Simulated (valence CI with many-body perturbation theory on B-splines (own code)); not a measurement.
The numbers below are computed, except where a source is named.
## Mo²⁹⁺: what the settings do

Level of theory: relativistic CI+MBPT: three valence electrons over a frozen Dirac-Fock core [Ne], radial functions for each j: 6 s, 6 p, 5 d, 3 f, 1 g, with the one-electron correlation potential Σ1, the two-electron term Σ2, the three-electron term Σ3, Breit, model QED; selected CI, second order for the rest, scaled by the run's own slope (own B-spline code, finite nucleus).

The last digits are not significant, and no measured levels were compared; by estimate large intervals hold to a few tenths of a per cent, small ones and those within an open d or f shell to about a per cent.

The reference run has the lowest level (3s^2 3p1/2) J=1/2 and an ionisation energy of 1601.45 eV. Its largest variational space holds 2878 state functions.

Levels are named by their leading jj configuration (3d3/2^4 stands for four electrons in 3d with j = 3/2), which in mixed levels can hold well under half, so a name can repeat and another be missing. Letters in brackets count levels of one name in rising energy.

Changed runs:
A. Breit term on → off; QED terms on → off
B. scale of Σ1 1 → 0
C. Breit term on → off; core polarisation of operators on → off
D. box radius (bohr) 2.8096 → 0.66 (bad on purpose)

Excitation energies of the reference run in cm⁻¹, and shifts in cm⁻¹:

| Level | Reference | A | B | C |
| --- | --- | --- | --- | --- |
| (3s^2 3p3/2) J=3/2 | 204071 | +3247 | -352 | +3640 |
| (3s 3p1/2^2) J=1/2 | 539792 | +1077 | +1425 | -3324 |
| (3s 3p1/2 3p3/2) J=3/2 [a] | 668399 | +3690 | +1136 | -354 |
| (3s 3p1/2 3p3/2) J=5/2 | 724027 | +4779 | +1091 | +839 |
| (3s 3p1/2 3p3/2) J=3/2 [b] | 816944 | +4438 | +1075 | +851 |
| (3s 3p1/2 3p3/2) J=1/2 | 891673 | +3331 | +1165 | -866 |
| (3s 3p3/2^2) J=5/2 | 914272 | +7157 | +776 | +3948 |
| (3s^2 3d3/2) J=3/2 | 1080940 | +5952 | +938 | +3736 |
| (3s 3p3/2^2) J=1/2 | 1096850 | +6431 | +785 | +2704 |
| (3s 3p3/2^2) J=3/2 | 1151500 | +6550 | +879 | +4400 |
| (3s^2 3d5/2) J=5/2 | 1162620 | +7568 | +710 | +7045 |
| (3p1/2^2 3p3/2) J=3/2 | 1403060 | +5007 | +2530 | -2823 |
| Ionisation energy (eV) | 1601.45 | +1.16 | -0.93 | +1.21 |

Run D: It gave no result. The program said: "need at least one array to concatenate".

Run times: 5 timed runs behind this (1 unconverged or failed) lasted 3.8 to 10 s of wall time each (median 9.4 s), on one thread of Arm Neoverse V1. The hosts were shared with other jobs, which can slow a run.
